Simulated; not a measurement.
Born–Oppenheimer molecular dynamics of Cl2GaH3 (6 atoms, charge 0, multiplicity 1). It starts at the highest image of a converged band. Of that band: Neighbouring images differ by up to 1.4 eV, so the band resolves the path poorly. A vibrational analysis at the climbing image gives one clearly imaginary mode, 1557i cm⁻¹: a first-order saddle point.

Method: RHF/def2-SVP.

```yaml
ensemble: NVE (velocity Verlet)
time_step: 0.5 fs
steps_asked: 200
starting_velocities_drawn_for: 300 K
seed: 9003
```

Frames 2.5 fs apart, positions in Å.

Velocities at 15.0 fs (Å/ps):

```
Ga -1.11 0.63 1.08
H 7.81 36.91 -41.22
Cl 0.81 -0.62 -0.41
H 24.83 -19.82 -13.35
Cl 0.31 -1.20 -1.79
H 4.62 3.62 56.90
```

```xyz
6
Properties=species:S:1:pos:R:3 time_fs=15.0 energy_less_start_eV=-0.263 T=807
Ga 0.080 -0.229 -0.042
H 0.186 0.338 1.444
Cl 2.027 0.120 -0.963
H -1.360 -0.170 -0.672
Cl 0.162 -2.345 1.173
H 0.265 -1.303 1.875
6
Properties=species:S:1:pos:R:3 time_fs=17.5 energy_less_start_eV=-0.309 T=898
Ga 0.077 -0.227 -0.040
H 0.204 0.439 1.350
Cl 2.029 0.119 -0.964
H -1.293 -0.227 -0.718
Cl 0.163 -2.349 1.169
H 0.277 -1.306 2.028
6
Properties=species:S:1:pos:R:3 time_fs=20.0 energy_less_start_eV=-0.397 T=1068
Ga 0.074 -0.223 -0.038
H 0.216 0.559 1.295
Cl 2.031 0.116 -0.966
H -1.241 -0.302 -0.798
Cl 0.164 -2.352 1.167
H 0.283 -1.402 2.134
6
Properties=species:S:1:pos:R:3 time_fs=22.5 energy_less_start_eV=-0.588 T=1436
Ga 0.072 -0.218 -0.036
H 0.213 0.683 1.275
Cl 2.033 0.113 -0.968
H -1.211 -0.394 -0.908
Cl 0.166 -2.355 1.169
H 0.282 -1.595 2.172
6
Properties=species:S:1:pos:R:3 time_fs=25.0 energy_less_start_eV=-0.556 T=1376
Ga 0.070 -0.211 -0.035
H 0.184 0.781 1.258
Cl 2.034 0.110 -0.971
H -1.175 -0.499 -1.020
Cl 0.168 -2.360 1.171
H 0.286 -1.788 2.248
6
Properties=species:S:1:pos:R:3 time_fs=27.5 energy_less_start_eV=-0.601 T=1460
Ga 0.068 -0.202 -0.034
H 0.124 0.834 1.219
Cl 2.036 0.105 -0.974
H -1.106 -0.605 -1.099
Cl 0.169 -2.366 1.171
H 0.303 -1.940 2.414
6
Properties=species:S:1:pos:R:3 time_fs=30.0 energy_less_start_eV=-0.558 T=1380
Ga 0.066 -0.192 -0.034
H 0.033 0.841 1.161
Cl 2.038 0.100 -0.978
H -1.000 -0.703 -1.129
Cl 0.171 -2.374 1.174
H 0.317 -2.108 2.516
6
Properties=species:S:1:pos:R:3 time_fs=32.5 energy_less_start_eV=-0.710 T=1672
Ga 0.063 -0.180 -0.034
H -0.083 0.824 1.107
Cl 2.040 0.095 -0.981
H -0.878 -0.793 -1.117
Cl 0.174 -2.383 1.181
H 0.318 -2.297 2.476
6
Properties=species:S:1:pos:R:3 time_fs=35.0 energy_less_start_eV=-0.613 T=1488
Ga 0.061 -0.168 -0.036
H -0.219 0.814 1.086
Cl 2.043 0.089 -0.985
H -0.772 -0.885 -1.090
Cl 0.176 -2.393 1.191
H 0.319 -2.481 2.394
6
Properties=species:S:1:pos:R:3 time_fs=37.5 energy_less_start_eV=-0.667 T=1588
Ga 0.060 -0.155 -0.039
H -0.369 0.819 1.100
Cl 2.045 0.084 -0.987
H -0.707 -0.994 -1.074
Cl 0.179 -2.405 1.197
H 0.339 -2.659 2.431
6
Properties=species:S:1:pos:R:3 time_fs=40.0 energy_less_start_eV=-0.488 T=1245
Ga 0.058 -0.141 -0.043
H -0.514 0.821 1.116
Cl 2.048 0.078 -0.989
H -0.677 -1.109 -1.061
Cl 0.181 -2.418 1.204
H 0.367 -2.818 2.490
6
Properties=species:S:1:pos:R:3 time_fs=42.5 energy_less_start_eV=-0.450 T=1170
Ga 0.057 -0.127 -0.047
H -0.634 0.799 1.099
Cl 2.050 0.073 -0.990
H -0.664 -1.204 -1.030
Cl 0.184 -2.435 1.214
H 0.386 -2.924 2.437
```

Of the whole run (100 fs, mean temperature of the second half 1685 K): The conserved energy stayed within 0.27 meV per atom of its start (net change 0.22 meV per atom), so the integration is sound. The kinetic energy rose, since the run started high on the potential surface and went downhill. It ends in pieces (ClGaH2 + ClH), so much of that is their flight and rotation, not heat. A run of 0.1 ps of so small a system gives no equilibrium averages. The orbitals stay closed-shell, which can raise the energy where a bond breaks towards radicals; this wasn't checked here.

Run time: 4.8 min on 1 thread of Arm Neoverse V1 (shared host), peak memory 0.16 GiB.
